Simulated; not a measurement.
The numbers below are computed, except where a source is named.
Species: Mc. Configuration: [Rn] 5f14 6d10 7s2 7p(up 1.5, down 1.5) (fractional occupations, a model configuration).

Code: a radial shooting solver on a logarithmic mesh with Libxc functionals. Model: scalar-relativistic Kohn-Sham, PBE, spin-polarised, spherical densities, finite nucleus; Fermi nuclear charge, rms radius 6.1 fm (estimated from 0.836 A^(1/3) + 0.57 fm).

Energy parts (hartree):
total: -50426.5347
kinetic: 68430.8327
electron-nucleus: -135892.2668
Hartree: 17753.4846
exchange-correlation: -718.5852

Orbitals (lengths in bohr, moments of r in powers of bohr):
orbital,occ.,eigenvalue (hartree),<r^4>
1s,2,-7601.724,5.218e-08
2s,2,-1568.992,6.221e-06
2p,6,-1154.635,8.049e-06
3s,2,-423.4904,0.0002233
3p,6,-313.3957,0.0003484
3d,10,-250.3281,0.0002846
4s,2,-122.7973,0.004149
4p,6,-87.22549,0.007015
4d,10,-63.26337,0.008562
4f,14,-41.53147,0.007643
5s,2,-32.85953,0.05871
5p,6,-20.94141,0.1105
5d,10,-12.12065,0.1858
6s,2,-6.48409,0.9481
5f,14,-4.11468,0.4013
6p,6,-3.15624,2.403
6d,10,-0.79906,9.871
7s,2,-0.67848,33.79
7p,3,-0.15536,266.9

The highest occupied level is 7p at -4.227 eV. Summed over all electrons, <r^2> = 96.13 bohr^2, which gives a Langevin (diamagnetic) susceptibility term of -76.1 x 10^-6 cm^3/mol.

Time and hardware: the calculation behind this took 0.42 s on one thread (processor not recorded).
